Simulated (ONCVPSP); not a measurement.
## U, ONCV: configuration errors across variants

```json
{
  "Element": "U",
  "Generator": "ONCVPSP 4.0.1",
  "Type": "optimised norm-conserving Vanderbilt (ONCV)",
  "Functional": "PBE",
  "Relativity": "fully relativistic",
  "Frozen core": "[Xe] 4f14 5d10",
  "Valence charge": "14",
  "Reference configuration": "5f3 6s2 6p6 6d2 7s1",
  "Partial waves": "6s+7s: rc 2.25 bohr, ncon 5, nbas 10, qcut 5.2 1/bohr, 2 projectors; 6p: rc 2.55 bohr, ncon 4, nbas 8, qcut 4.7 1/bohr, 3 projectors, debl 2.7 Ha; 6d: rc 2.75 bohr, ncon 4, nbas 7, qcut 3.2 1/bohr, 1 projector; 5f: rc 1.90 bohr, ncon 4, nbas 8, qcut 8.5 1/bohr, 3 projectors, debl 1.8 Ha",
  "Local potential": "polynomial inside 1.20 bohr (lpopt 5, dvloc0 2 Ha)",
  "Core correction": "Teter function, fcfact 2.5, rcfact 1"
}
```

Open shells are filled in proportion to 2j + 1.

All-electron excitation energies from the reference (eV): (1) 5f3 6s2 6p6 6d1 7s2 -1.968; (2) 5f3 6s2 6p6 6d1 7s1 4.748; (3) 5f3 6s2 6p6 6d1 7s0 16.796; (4) 5f3 6s2 6p6 6d2 7s0 6.261.

A true bound ghost makes a file unfit for plane-wave use even where its test errors are small: the radial tests pick states by their node count and pass the ghost by.

Errors AE − PS in meV (a dash: test not solved or not reliable):

| change | (1) | (2) | (3) | (4) | bound ghosts | GHOST(+) flags above zero |
| --- | --- | --- | --- | --- | --- | --- |
| base | -4.2 | -0.9 | +5.8 | +0.2 | s | p3/2, d5/2, f7/2, p1/2, d3/2, f5/2 |
| core correction Teter function, fcfact 2.5, rcfact 1.52 | -5.6 | -1.9 | +2.4 | -0.6 | s | p3/2, d5/2, f7/2, p1/2, d3/2, f5/2 |
| d: rc 3.6 | -2.2 | +0.2 | +5.2 | +0.1 | s | p3/2, d5/2, f7/2, p1/2, d3/2, f5/2 |
| p: qcut 5.6 | -4.2 | -0.7 | +6.1 | +0.1 | s | p3/2, d5/2, f7/2, p1/2, d3/2, f5/2 |
| p: ncon 3, nbas 7 | -4.2 | -0.9 | +5.7 | +0.2 | s | p3/2, d5/2, f7/2, p1/2, d3/2, f5/2 |
| f: nproj 2 | -4.2 | -0.9 | +5.8 | +0.2 | s | p3/2, d5/2, p1/2, d3/2 |

Task: Give the same row for: p: debl 4.9.

Result: -4.2, -0.9, +5.9, +0.2; bound ghosts: s; GHOST(+) flags above zero: p3/2, d5/2, f7/2, p1/2, d3/2, f5/2.

Timing: 7 timed runs behind this took 21 to 27 s of wall time each (median 23 s), on one thread (processor not recorded).
